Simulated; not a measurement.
A short molecular-dynamics run on Cr(C6H5SMe)(CO)3 (C₁₀H₈CrO₃S).

```yaml
crystal:
  periodic: [false, false, false]
  atoms:
    - {symbol: Cr, position_ang: [-0.147913, 0.616273, -0.836217]}
    - {symbol: C, position_ang: [-0.455058, -0.478750, 1.103355]}
    - {symbol: S, position_ang: [-0.905360, -2.146328, 1.480077]}
    - {symbol: C, position_ang: [0.615326, -3.074971, 1.132106]}
    - {symbol: C, position_ang: [-1.536778, 0.433789, 0.886480]}
    - {symbol: C, position_ang: [-1.264908, 1.804784, 0.624516]}
    - {symbol: C, position_ang: [0.070080, 2.294968, 0.591735]}
    - {symbol: C, position_ang: [1.138586, 1.370637, 0.752566]}
    - {symbol: C, position_ang: [0.890452, -0.005311, 1.027864]}
    - {symbol: H, position_ang: [0.343190, -4.138768, 1.268855]}
    - {symbol: H, position_ang: [1.430255, -2.826866, 1.839870]}
    - {symbol: H, position_ang: [0.939000, -2.921385, 0.084375]}
    - {symbol: H, position_ang: [-2.569957, 0.060907, 0.878832]}
    - {symbol: H, position_ang: [-2.102825, 2.487527, 0.422695]}
    - {symbol: H, position_ang: [0.273355, 3.348907, 0.361471]}
    - {symbol: H, position_ang: [2.178206, 1.716299, 0.658377]}
    - {symbol: H, position_ang: [1.736099, -0.693707, 1.142015]}
    - {symbol: C, position_ang: [1.263611, 0.905316, -1.959517]}
    - {symbol: O, position_ang: [2.173506, 1.096341, -2.668774]}
    - {symbol: C, position_ang: [-1.228615, 1.365413, -2.107016]}
    - {symbol: O, position_ang: [-1.922123, 1.852448, -2.911929]}
    - {symbol: C, position_ang: [-0.388831, -1.007454, -1.640905]}
    - {symbol: O, position_ang: [-0.529318, -2.060079, -2.130832]}
basis:
  gaussian: {orbitals: def2-SVP}
hamiltonian: {xc: {name: r2SCAN}}
md: {timestep: 1 fs, n_steps: 25, ensemble: nvt_nose_hoover, temperature: 500, initial_velocities: maxwell_boltzmann, seed: 119}
scf: {omitted_lower_state_checks: [starts]}
```

```sh
$ dft run in.yaml --threads 2 --pin off --events-out ev --progress --plain --max-ram 22528MiB --backend cuda --devices 0, --max-vram 18GiB
```

| step | time (fs) | potential energy (eV) | kinetic (eV) | T (K) | conserved (eV) |
| --- | --- | --- | --- | --- | --- |
| 0 | 0.0 | -55871.2253 | 1.3572 | 500 | -55869.8681 |
| 1 | 1.0 | -55871.1471 | 1.2831 | 473 | -55869.8640 |
| 2 | 2.0 | -55870.9923 | 1.1353 | 418 | -55869.8570 |
| 3 | 3.0 | -55870.8627 | 1.0077 | 371 | -55869.8551 |
| 4 | 4.0 | -55870.7878 | 0.9287 | 342 | -55869.8592 |
| 5 | 5.0 | -55870.7095 | 0.8477 | 312 | -55869.8621 |
| 6 | 6.0 | -55870.5853 | 0.7263 | 268 | -55869.8595 |
| 7 | 7.0 | -55870.4551 | 0.6019 | 222 | -55869.8540 |
| 8 | 8.0 | -55870.4003 | 0.5488 | 202 | -55869.8525 |
| 9 | 9.0 | -55870.4411 | 0.5849 | 215 | -55869.8576 |
| 10 | 10.0 | -55870.5043 | 0.6434 | 237 | -55869.8626 |
| 11 | 11.0 | -55870.5147 | 0.6549 | 241 | -55869.8620 |
| 12 | 12.0 | -55870.4816 | 0.6276 | 231 | -55869.8567 |
| 13 | 13.0 | -55870.4818 | 0.6311 | 232 | -55869.8541 |
| 14 | 14.0 | -55870.5530 | 0.6988 | 257 | -55869.8583 |
| 15 | 15.0 | -55870.6347 | 0.7760 | 286 | -55869.8637 |
| 16 | 16.0 | -55870.6473 | 0.7892 | 291 | -55869.8641 |
| 17 | 17.0 | -55870.5850 | 0.7328 | 270 | -55869.8593 |
| 18 | 18.0 | -55870.5212 | 0.6751 | 249 | -55869.8542 |
| 19 | 19.0 | -55870.5309 | 0.6851 | 252 | -55869.8549 |
| 20 | 20.0 | -55870.6029 | 0.7529 | 277 | -55869.8604 |
| 21 | 21.0 | -55870.6571 | 0.8053 | 297 | -55869.8635 |
| 22 | 22.0 | -55870.6470 | 0.7996 | 295 | -55869.8606 |
| 23 | 23.0 | -55870.6135 | 0.7720 | 284 | -55869.8563 |
| 24 | 24.0 | -55870.6179 | 0.7769 | 286 | -55869.8572 |
| 25 | 25.0 | -55870.6478 | 0.8044 | 296 | -55869.8613 |

Velocities are drawn at the set temperature; a run this short doesn't reach equilibrium.

The restricted singlet is unstable towards broken spin symmetry in Hartree–Fock (as tested in another run); at RKS r2SCAN/def2-SVP this wasn't settled.

Frames (Å, forces in eV/Å):

```xyz
23
time=0.0 fs
Cr   -0.148    0.616   -0.836    0.013   -0.032   -0.250
C    -0.455   -0.479    1.103    0.017    0.166   -0.024
S    -0.905   -2.146    1.480    0.156    0.062   -0.060
C     0.615   -3.075    1.132    0.103   -0.078   -0.011
C    -1.537    0.434    0.886    0.052    0.013   -0.012
C    -1.265    1.805    0.625    0.060   -0.035    0.042
C     0.070    2.295    0.592   -0.011   -0.070   -0.004
C     1.139    1.371    0.753   -0.071    0.002    0.034
C     0.890   -0.005    1.028   -0.039    0.018   -0.008
H     0.343   -4.139    1.269    0.054    0.244   -0.032
H     1.430   -2.827    1.840   -0.200   -0.057   -0.154
H     0.939   -2.921    0.084   -0.075   -0.026    0.225
H    -2.570    0.061    0.879    0.211    0.076    0.002
H    -2.103    2.488    0.423    0.177   -0.148    0.032
H     0.273    3.349    0.361   -0.042   -0.228    0.036
H     2.178    1.716    0.658   -0.220   -0.076    0.009
H     1.736   -0.694    1.142   -0.175    0.139   -0.028
C     1.264    0.905   -1.960    0.722    0.160   -0.509
O     2.174    1.096   -2.669   -0.734   -0.151    0.573
C    -1.229    1.365   -2.107   -0.557    0.398   -0.585
O    -1.922    1.852   -2.912    0.563   -0.393    0.652
C    -0.389   -1.007   -1.641   -0.122   -0.838   -0.317
O    -0.529   -2.060   -2.131    0.117    0.855    0.388
23
time=2.0 fs
Cr   -0.157    0.615   -0.841    0.467    0.046    0.208
C    -0.463   -0.475    1.091    0.849    0.030    0.089
S    -0.896   -2.153    1.485   -0.112    0.371   -0.173
C     0.614   -3.081    1.126    0.469   -0.217   -0.236
C    -1.534    0.431    0.872   -1.068    0.144    0.053
C    -1.272    1.810    0.607    1.537   -1.122    0.524
C     0.051    2.326    0.614    0.692   -1.967   -0.274
C     1.139    1.365    0.744   -0.429    1.036    0.174
C     0.915   -0.001    1.027   -1.790   -0.277   -0.133
H     0.317   -4.152    1.305    0.321    0.750   -0.328
H     1.411   -2.818    1.869   -0.327   -0.217   -0.559
H     0.955   -2.910    0.050   -0.345   -0.338    1.189
H    -2.606    0.083    0.873    1.121    0.185   -0.017
H    -2.077    2.451    0.396   -1.339    1.019   -0.325
H     0.274    3.333    0.294    0.014    0.441    0.083
H     2.171    1.737    0.680   -0.152   -0.107   -0.125
H     1.697   -0.745    1.108    0.444    0.109    0.058
C     1.270    0.906   -1.959    0.505    0.090   -0.469
O     2.185    1.080   -2.665   -0.680   -0.099    0.550
C    -1.230    1.367   -2.079   -1.219    0.902   -1.759
O    -1.915    1.864   -2.902    1.026   -0.761    1.375
C    -0.397   -1.009   -1.650    0.117    0.474    0.385
O    -0.524   -2.057   -2.118   -0.102   -0.490   -0.292
23
time=5.0 fs
Cr   -0.170    0.613   -0.848    1.105    0.171    0.765
C    -0.468   -0.469    1.074    1.470   -0.248    0.267
S    -0.882   -2.162    1.492   -0.476    0.821   -0.322
C     0.614   -3.090    1.116   -0.003    0.267    0.508
C    -1.536    0.429    0.851   -0.329    0.743    0.158
C    -1.275    1.813    0.584   -0.018   -0.015    0.311
C     0.027    2.360    0.644    1.590   -2.423   -1.080
C     1.137    1.362    0.732   -0.806    1.684    0.415
C     0.939    0.002    1.024   -2.781   -0.939   -0.262
H     0.301   -4.124    1.334    0.226   -0.021   -0.414
H     1.364   -2.820    1.875    0.295   -0.119   -0.271
H     0.957   -2.916    0.077   -0.079   -0.316    0.281
H    -2.588    0.126    0.863    0.201   -0.310   -0.039
H    -2.121    2.459    0.336   -0.030    0.005    0.068
H     0.275    3.337    0.203   -0.179   -0.041    0.521
H     2.152    1.761    0.702    0.155   -0.042   -0.275
H     1.670   -0.810    1.061    0.467    0.624    0.100
C     1.283    0.906   -1.961   -0.342   -0.112    0.011
O     2.199    1.054   -2.657   -0.072    0.061    0.112
C    -1.240    1.374   -2.049   -1.017    0.822   -2.056
O    -1.899    1.879   -2.882    0.585   -0.502    1.101
C    -0.409   -1.008   -1.661    0.331    1.777    1.044
O    -0.517   -2.055   -2.100   -0.293   -1.888   -0.942
23
time=8.0 fs
Cr   -0.181    0.612   -0.854    1.539    0.439    1.096
C    -0.464   -0.465    1.059    1.313   -0.448    0.411
S    -0.869   -2.169    1.498   -0.696    1.151   -0.441
C     0.614   -3.098    1.109   -0.582    0.657    1.540
C    -1.539    0.431    0.831    1.070    0.953    0.276
C    -1.277    1.815    0.563   -1.430    0.804    0.077
C     0.014    2.377    0.667    1.793   -2.206   -1.761
C     1.130    1.371    0.723   -0.711    1.407    0.632
C     0.944   -0.001    1.019   -2.614   -0.700   -0.486
H     0.302   -4.101    1.330   -0.064   -1.001   -0.209
H     1.342   -2.832    1.860    0.859    0.047    0.238
H     0.954   -2.947    0.119    0.417    0.005   -1.446
H    -2.558    0.141    0.849   -1.101   -0.739   -0.040
H    -2.172    2.472    0.281    1.236   -0.826    0.502
H     0.261    3.339    0.156   -0.247   -0.375    0.859
H     2.144    1.780    0.701    0.080   -0.087   -0.304
H     1.681   -0.823    1.023    0.218    0.912    0.154
C     1.294    0.906   -1.964   -1.017   -0.285    0.403
O     2.213    1.029   -2.648    0.429    0.174   -0.244
C    -1.257    1.387   -2.032    0.447   -0.241   -0.591
O    -1.881    1.891   -2.856   -0.980    0.670   -0.720
C    -0.419   -0.995   -1.665    0.249    0.524    0.586
O    -0.511   -2.063   -2.087   -0.207   -0.837   -0.535
23
time=11.0 fs
Cr   -0.189    0.611   -0.859    1.782    0.747    1.260
C    -0.450   -0.464    1.046    0.498   -0.536    0.513
S    -0.858   -2.173    1.503   -0.739    1.269   -0.497
C     0.610   -3.101    1.112    0.584   -0.185    0.200
C    -1.537    0.440    0.813   -0.520   -0.147    0.482
C    -1.288    1.822    0.543    0.332   -0.542    0.765
C     0.014    2.378    0.678    0.983   -2.733   -1.634
C     1.117    1.391    0.719   -0.449    0.545    0.757
C     0.931   -0.008    1.011   -1.938    0.807   -0.714
H     0.302   -4.147    1.306    0.200    0.165   -0.217
H     1.385   -2.843    1.856    0.171   -0.185   -0.290
H     0.977   -2.981    0.067   -0.285   -0.065    0.418
H    -2.596    0.102    0.832    0.706   -0.079   -0.085
H    -2.136    2.428    0.263   -0.327    0.438    0.035
H     0.229    3.317    0.177    0.091    0.546    0.438
H     2.141    1.792    0.675   -0.170   -0.170   -0.216
H     1.714   -0.764    0.998    0.313    0.319    0.205
C     1.297    0.904   -1.963   -0.765   -0.353    0.178
O     2.229    1.004   -2.640    0.089    0.176    0.005
C    -1.270    1.399   -2.019    1.658   -1.160    0.720
O    -1.868    1.907   -2.834   -2.236    1.687   -2.289
C    -0.426   -0.979   -1.666    0.099   -1.642   -0.199
O    -0.506   -2.075   -2.076   -0.078    1.099    0.164
23
time=13.0 fs
Cr   -0.193    0.612   -0.860    1.873    0.824    1.290
C    -0.439   -0.465    1.040   -0.357   -0.544    0.546
S    -0.852   -2.174    1.505   -0.670    1.239   -0.485
C     0.610   -3.104    1.116    1.230   -0.746   -0.460
C    -1.537    0.446    0.803   -0.808   -0.834    0.586
C    -1.295    1.825    0.532    1.559   -1.465    1.233
C     0.018    2.368    0.678    0.296   -2.331   -1.600
C     1.107    1.406    0.719   -0.341   -0.227    0.736
C     0.914   -0.010    1.002   -0.816    1.585   -0.774
H     0.310   -4.178    1.280    0.277    0.794   -0.119
H     1.427   -2.857    1.845   -0.322   -0.271   -0.534
H     0.984   -3.006    0.038   -0.578    0.017    1.191
H    -2.600    0.067    0.816    1.157    0.241   -0.093
H    -2.116    2.411    0.256   -1.389    1.262   -0.306
H     0.210    3.323    0.215    0.226    0.762    0.289
H     2.133    1.792    0.647   -0.135   -0.125   -0.109
H     1.750   -0.705    0.991    0.116    0.039    0.227
C     1.296    0.901   -1.962   -0.233   -0.372   -0.185
O     2.240    0.989   -2.635   -0.460    0.156    0.380
C    -1.273    1.402   -2.009    1.369   -0.856    0.160
O    -1.866    1.922   -2.825   -2.000    1.479   -1.910
C    -0.431   -0.974   -1.666    0.067   -2.308   -0.401
O    -0.503   -2.080   -2.069   -0.061    1.682    0.339
23
time=16.0 fs
Cr   -0.197    0.613   -0.861    1.899    0.658    1.120
C    -0.425   -0.470    1.034   -1.621   -0.488    0.532
S    -0.845   -2.172    1.508   -0.451    1.070   -0.387
C     0.616   -3.112    1.119    0.854   -0.491   -0.223
C    -1.540    0.450    0.791    0.787   -1.051    0.649
C    -1.298    1.822    0.523   -0.406   -0.159    0.638
C     0.025    2.341    0.669   -0.619    0.295   -1.811
C     1.090    1.427    0.723    0.123   -1.419    0.537
C     0.885   -0.003    0.985    1.483    1.896   -0.642
H     0.339   -4.174    1.235   -0.073    0.137    0.246
H     1.467   -2.896    1.792   -0.180   -0.045   -0.045
H     0.956   -3.040    0.071   -0.203    0.338    0.014
H    -2.538    0.030    0.787   -0.358   -0.052   -0.076
H    -2.163    2.459    0.232    0.602   -0.197    0.374
H     0.196    3.373    0.297    0.105   -0.415    0.522
H     2.113    1.785    0.598    0.068    0.019    0.083
H     1.805   -0.614    0.997   -0.611   -0.055    0.218
C     1.294    0.895   -1.962    0.365   -0.414   -0.510
O     2.255    0.966   -2.626   -1.052    0.162    0.734
C    -1.270    1.403   -1.994   -0.066    0.529   -1.969
O    -1.871    1.951   -2.820   -0.652    0.245    0.004
C    -0.438   -0.979   -1.669    0.147   -1.435   -0.006
O    -0.499   -2.081   -2.057   -0.141    0.875   -0.001
23
time=19.0 fs
Cr   -0.197    0.616   -0.860    1.677    0.421    0.593
C    -0.422   -0.479    1.032   -1.857   -0.129    0.404
S    -0.838   -2.168    1.509   -0.201    0.772   -0.209
C     0.629   -3.124    1.121   -0.109    0.181    0.256
C    -1.538    0.446    0.784    1.169   -1.147    0.634
C    -1.303    1.817    0.519   -0.916    0.246    0.423
C     0.028    2.315    0.647   -1.577    2.006   -1.256
C     1.073    1.438    0.731    1.019   -1.981    0.182
C     0.866    0.016    0.964    2.122    1.589   -0.233
H     0.360   -4.161    1.211   -0.430   -0.819    0.454
H     1.496   -2.938    1.738    0.384    0.269    0.606
H     0.912   -3.046    0.100    0.285    0.501   -1.448
H    -2.501   -0.011    0.751   -1.032   -0.127   -0.062
H    -2.171    2.498    0.235    1.133   -0.802    0.542
H     0.191    3.395    0.419    0.061   -0.716    0.162
H     2.097    1.778    0.557    0.035    0.072    0.293
H     1.814   -0.530    1.021   -0.472   -0.508    0.152
C     1.294    0.885   -1.965    0.215   -0.463   -0.238
O     2.264    0.944   -2.612   -0.864    0.207    0.523
C    -1.268    1.407   -1.992   -0.849    1.329   -2.958
O    -1.879    1.981   -2.815    0.170   -0.545    1.065
C    -0.443   -0.995   -1.672    0.316    0.933    0.891
O    -0.496   -2.077   -2.045   -0.278   -1.290   -0.778
23
time=22.0 fs
Cr   -0.194    0.619   -0.858    1.186    0.379   -0.231
C    -0.432   -0.489    1.032   -0.833    0.546    0.144
S    -0.832   -2.161    1.510   -0.027    0.406    0.005
C     0.641   -3.135    1.123    0.311   -0.304   -1.256
C    -1.529    0.433    0.781   -1.072   -1.653    0.386
C    -1.313    1.813    0.519    1.223   -1.385    0.961
C     0.020    2.302    0.616   -1.680    1.262   -0.299
C     1.064    1.435    0.741    1.224   -1.131   -0.262
C     0.861    0.047    0.941    1.035    0.119    0.399
H     0.351   -4.201    1.222   -0.069    0.361    0.206
H     1.548   -2.960    1.727   -0.281    0.204    0.144
H     0.885   -3.013    0.034   -0.046    0.044    0.650
H    -2.535   -0.055    0.710    0.616    0.708    0.100
H    -2.101    2.482    0.279   -0.994    0.599   -0.124
H     0.193    3.366    0.554    0.126    0.470   -0.429
H     2.084    1.778    0.540    0.023    0.087    0.432
H     1.786   -0.490    1.058    0.186   -0.883    0.074
C     1.295    0.873   -1.969   -0.445   -0.466    0.409
O     2.268    0.923   -2.596   -0.117    0.246   -0.052
C    -1.270    1.420   -2.011   -0.266    0.779   -1.857
O    -1.887    2.009   -2.806   -0.186   -0.198    0.414
C    -0.447   -1.004   -1.668    0.425    1.934    1.249
O    -0.494   -2.080   -2.037   -0.339   -2.126   -1.062
23
time=25.0 fs
Cr   -0.190    0.623   -0.856    0.603    0.419   -1.061
C    -0.447   -0.495    1.034    0.516    0.970   -0.104
S    -0.826   -2.153    1.511    0.100    0.042    0.157
C     0.655   -3.148    1.117    0.252   -0.099   -1.142
C    -1.527    0.410    0.781   -1.335   -0.629    0.120
C    -1.316    1.800    0.524    0.608   -1.070    0.757
C     0.001    2.299    0.583   -0.327    1.056    0.503
C     1.063    1.425    0.749    0.639    0.837   -0.683
C     0.864    0.078    0.920    0.536   -2.729    1.282
H     0.334   -4.217    1.251    0.183    0.792   -0.059
H     1.578   -2.965    1.729   -0.734    0.091   -0.241
H     0.858   -2.975    0.011    0.046   -0.342    1.122
H    -2.531   -0.047    0.678    0.294    0.426    0.182
H    -2.099    2.505    0.318   -0.798    0.132   -0.074
H     0.203    3.366    0.655   -0.106    0.241   -0.713
H     2.074    1.785    0.559    0.197    0.125    0.404
H     1.765   -0.518    1.101   -0.222   -0.276   -0.185
C     1.293    0.856   -1.971   -0.724   -0.386    0.785
O     2.272    0.903   -2.580    0.319    0.233   -0.397
C    -1.274    1.439   -2.042    1.043   -0.523    0.252
O    -1.897    2.037   -2.794   -1.226    0.838   -1.083
C    -0.447   -1.001   -1.656    0.405    0.105    0.563
O    -0.494   -2.094   -2.034   -0.270   -0.251   -0.383
```

Hardware: 2 threads of AMD EPYC 7R13 on a shared host and a share (18 GiB) of an NVIDIA H100 80GB HBM3. Wall time 69 s, peak host memory 1 GiB.
